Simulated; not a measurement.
Exchange energies: the exact (Fock) value of the Kohn-Sham orbitals and density-functional approximations, in hartree. Species: Hg [Hg]; Ba+ [Xe] 6s1; Bh [Rn] 5f14 6d5 7s2. All-electron calculation, non-relativistic Kohn-Sham, exchange-only PBE, spin-polarised, spherical densities, point nucleus. Program: a radial shooting solver on a logarithmic mesh with Libxc functionals. Every spin shell is full or empty, so the densities are truly spherical. Functionals are evaluated on that one density, not self-consistently.

| functional | Hg | Ba+ | Bh |
|---|---|---|---|
| exact | -344.986 | -188.926 | -552.998 |
| LDA | -331.98 | -180.14 | -534.59 |
| B88 | -345.31 | -188.96 | -553.25 |
| PBE | -343.90 | -188.13 | -551.17 |
| PBEsol | -338.89 | -184.80 | -544.17 |
| revPBE | -344.20 | -188.36 | -551.53 |
| RPBE | -344.31 | -188.45 | -551.68 |
| PW86 | -343.75 | -188.47 | -550.32 |
| OPTX | -351.61 | -191.44 | -565.31 |
| WC | -342.94 | -187.38 | -549.95 |
| B86b | -345.09 | -188.90 | -552.84 |
| MS2 | -342.77 | -187.75 | -549.21 |
| TASK | -338.76 | -184.75 | -544.02 |

Cost: 3 timed runs behind this took 0.17 to 0.31 s of wall time each, on one thread (processor not recorded).
